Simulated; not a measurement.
Minus the highest occupied eigenvalue as an estimate of the ionisation energy, At80+ to At84+. The LB94 potential has the -1/r tail that LDA and GGA lack but no energy functional. Method: scalar-relativistic Kohn-Sham, LB94 model potential, spin-polarised, spherical densities, finite nucleus; open shells are filled with parallel spins first (spin-orbit coupling, left out, can overturn this in heavy ions); Fermi nuclear charge, rms radius 5.5391 fm; computed with a radial shooting solver on a logarithmic mesh with Libxc functionals.

species,configuration,HOMO,-e(HOMO) (eV),<r> (bohr),"IE, NIST (eV)",kind
At80+,[He] 2s2 2p1,2p up,23996,0.0562,26090,theory
At81+,[He] 2s2,2s,26798,0.0619,26730,theory
At82+,[He] 2s1,2s up,27198,0.0617,27139.0,theory
At83+,[He],1s,108188,0.0152,107930.0,theory
At84+,1s1,1s up,109896,0.0151,109887,theory

Reference values: NIST Atomic Spectra Database (exp. = measured, semi-emp. = semi-empirical, theory = theoretical value adopted there). Open shells are spherical and high-spin; term and fine-structure splittings are not resolved. Spin-orbit splitting is averaged out at the scalar-relativistic level.

Cost: 5 timed runs behind this took 0.03 to 0.07 s of wall time each (median 0.04 s), on one thread (processor not recorded).
